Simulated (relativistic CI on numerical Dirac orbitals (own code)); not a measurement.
**Level scheme of Ts CXIV**

Calculated at this level of theory: Dirac-Coulomb-Breit CI, orbitals from a KLI potential per configuration, model QED, unscaled Slater integrals (own radial code, finite nucleus).

Configuration list (outside the closed core 1s2): 2s2, 2s.2p, 2p2, 2p.3s, 2s.3s, 2p.3p, 2s.3p, 2s.3d, 2s.4s, 2s.4p, 2s.4d, 2s.4f, 2s.5s, 2s.5p, 2s.5d, 3s2, 2s.5f, 2s.5g, 3s.3p, 3p2. Levels of other configurations are missing.

| No. | Configuration | Term | J | E (Ry) | % | Next component (%) | Landé g |
| --- | --- | --- | --- | --- | --- | --- | --- |
| 1 | 2s2 | 1S | 0 | 0.00 | 96 | 2 2p2 3P |  |
| 2 | 2s.2p | 3P° | 0 | 13.79 | 100 |  |  |
| 3 | 2s.2p | 3P° | 1 | 16.26 | 67 | 33 1P° | 1.175 |
| 4 | 2p2 | 3P | 0 | 49.60 | 65 | 32 1S |  |
| 5 | 2s.2p | 3P° | 2 | 1109.34 | 100 |  | 1.387 |
| 6 | 2s.2p | 1P° | 1 | 1122.90 | 67 | 33 3P° | 1.082 |
| 7 | 2p2 | 3P | 1 | 1134.73 | 100 |  | 1.420 |
| 8 | 2p2 | 1D | 2 | 1135.08 | 66 | 34 3P | 1.054 |
| 9 | 2p2 | 3P | 2 | 2236.72 | 66 | 34 1D | 1.235 |
| 10 | 2p2 | 1S | 0 | 2246.64 | 67 | 33 3P |  |
| 11 | 2s.3s | 3S | 1 | 2661.93 | 100 |  | 1.885 |
| 12 | 2s.3p | 3P° | 1 | 2668.63 | 62 | 31 1P° | 1.219 |
| 13 | 2s.3s | 1S | 0 | 2668.76 | 97 | 2 2p.3p 3P |  |
| 14 | 2s.3p | 3P° | 0 | 2670.05 | 99 | 1 2p.3s 3P° |  |
| 15 | 2p.3s | 3P° | 0 | 2679.64 | 99 | 1 2s.3p 3P° |  |
| 16 | 2p.3p | 3D | 1 | 2679.67 | 74 | 22 1P | 0.554 |
| 17 | 2p.3s | 3P° | 1 | 2679.99 | 63 | 31 1P° | 1.220 |
| 18 | 2p.3p | 3P | 0 | 2692.25 | 65 | 32 1S |  |
| 19 | 2s.3p | 3P° | 2 | 2994.89 | 100 |  | 1.428 |
| 20 | 2s.3p | 1P° | 1 | 2996.26 | 67 | 33 3P° | 1.152 |
| 21 | 2s.3d | 3D | 2 | 2998.41 | 61 | 38 1D | 1.030 |
| 22 | 2s.3d | 3D | 1 | 2998.62 | 99 |  | 0.491 |
| 23 | 2p.3p | 3D | 2 | 3009.72 | 50 | 33 1D | 1.092 |
| 24 | 2p.3p | 3P | 1 | 3010.02 | 49 | 30 3S | 1.480 |
| 25 | 2s.3d | 3D | 3 | 3061.48 | 100 |  | 1.273 |
| 26 | 2s.3d | 1D | 2 | 3063.40 | 61 | 39 3D | 1.044 |
| 27 | 2s.4s | 3S | 1 | 3537.16 | 100 |  | 1.903 |
| 28 | 2s.4s | 1S | 0 | 3539.66 | 100 |  |  |
| 29 | 2s.4p | 3P° | 1 | 3539.69 | 67 | 33 1P° | 1.235 |
| 30 | 2s.4p | 3P° | 0 | 3540.05 | 100 |  |  |
| 31 | 2s.4p | 3P° | 2 | 3673.39 | 100 |  | 1.442 |
| 32 | 2s.4p | 1P° | 1 | 3673.78 | 67 | 33 3P° | 1.177 |
| 33 | 2s.4d | 3D | 2 | 3674.78 | 61 | 39 1D | 1.043 |
| 34 | 2s.4d | 3D | 1 | 3674.81 | 100 |  | 0.509 |
| 35 | 2s.4d | 3D | 3 | 3701.78 | 100 |  | 1.288 |
| 36 | 2s.4f | 3F° | 3 | 3702.47 | 57 | 43 1F° | 1.002 |
| 37 | 2s.4d | 1D | 2 | 3702.54 | 61 | 39 3D | 1.065 |
| 38 | 2s.4f | 3F° | 2 | 3702.67 | 100 |  | 0.666 |
| 39 | 2s.4f | 3F° | 4 | 3714.89 | 100 |  | 1.211 |
| 40 | 2s.4f | 1F° | 3 | 3715.11 | 57 | 43 3F° | 1.031 |
| 41 | 2p.3s | 3P° | 2 | 3785.94 | 100 |  | 1.411 |
| 42 | 2p.3s | 1P° | 1 | 3787.48 | 67 | 33 3P° | 1.061 |
| 43 | 2p.3p | 3D | 2 | 3790.50 | 50 | 33 1D | 1.077 |
| 44 | 2p.3p | 3P | 1 | 3790.83 | 50 | 29 3S | 1.393 |
| 45 | 2s.5s | 3S | 1 | 3919.73 | 100 |  | 1.910 |

Energies count from the lowest computed level; ° marks odd parity.

The mean weight of the leading LS term, summed over parents, in these 45 levels is 80 %, and that of the leading jj configuration (from the same eigenvectors) 99 %, so jj coupling describes them better and the LS labels are nominal.

At this charge energies of transitions that change n are usually good to better than 1 %, and those within a shell (Δn = 0) to a few per cent.

LS names give the leading component of a level, which can be under half, so a name can repeat, a term be missing and a line seem to break the LS rules.

Run time: the calculation behind this took 1.8 s (wall time) on one thread (processor not recorded).
